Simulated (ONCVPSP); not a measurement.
# Transferability test, ONCV potential for Ra

Ra, optimised norm-conserving Vanderbilt (ONCV), made with ONCVPSP 4.0.1 (PBE, scalar-relativistic). Core [Xe] 4f14 5d10, reference 6s2 6p6 7s2. Waves: 6s+7s: rc 3.15 bohr, ncon 3, nbas 7, qcut 3.3 1/bohr, 2 projectors; 6p: rc 2.20 bohr, ncon 4, nbas 7, qcut 3.1 1/bohr, 3 projectors, debl 1.6 Ha; d scattering state at 0.16 Ha: rc 2.70 bohr, ncon 4, nbas 7, qcut 3.7 1/bohr, 2 projectors, debl 3.5 Ha; f scattering state at 0.04 Ha: rc 2.45 bohr, ncon 4, nbas 8, qcut 4.6 1/bohr, 1 projector. Local part: polynomial inside 1.80 bohr (lpopt 5, dvloc0 6 Ha). Core correction: polynomial model core, fcfact 0.55.

In the d channel the program set the typed energies aside and used 0.050, 3.550 Ha.

Energies are relative to the spin-unpolarised reference configuration 6s2 6p6 7s2; without spin polarisation the order of configurations can differ from experiment.

```json
{"valence configuration": "6s2 6p6 7s1", "charge": "+1", "ΔE all-electron (eV)": "5.446", "error AE − PS (meV)": "-0.9"}
{"valence configuration": "6s2 6p6 7s0", "charge": "+2", "ΔE all-electron (eV)": "15.593", "error AE − PS (meV)": "-10"}
{"valence configuration": "6s2 6p6 7s0 7p2", "charge": "0", "ΔE all-electron (eV)": "4.811", "error AE − PS (meV)": "-6.0"}
```

Task: What are ΔE and the potential's error for 6s2 6p6 7s1.5?

Result: ΔE = 2.169 eV all-electron; the error (AE − PS) is -0.2 meV.

Levels in the configuration 6s2 6p6 7s0 7p2:

```json
{"level": "6s", "all-electron (eV)": "-37.618", "pseudo (eV)": "-37.698"}
{"level": "6p", "all-electron (eV)": "-19.124", "pseudo (eV)": "-19.126"}
{"level": "7p", "all-electron (eV)": "-2.088", "pseudo (eV)": "-2.088"}
```

Cost: the ONCVPSP run behind this needed 8.9 s of wall time on one thread (processor not recorded).
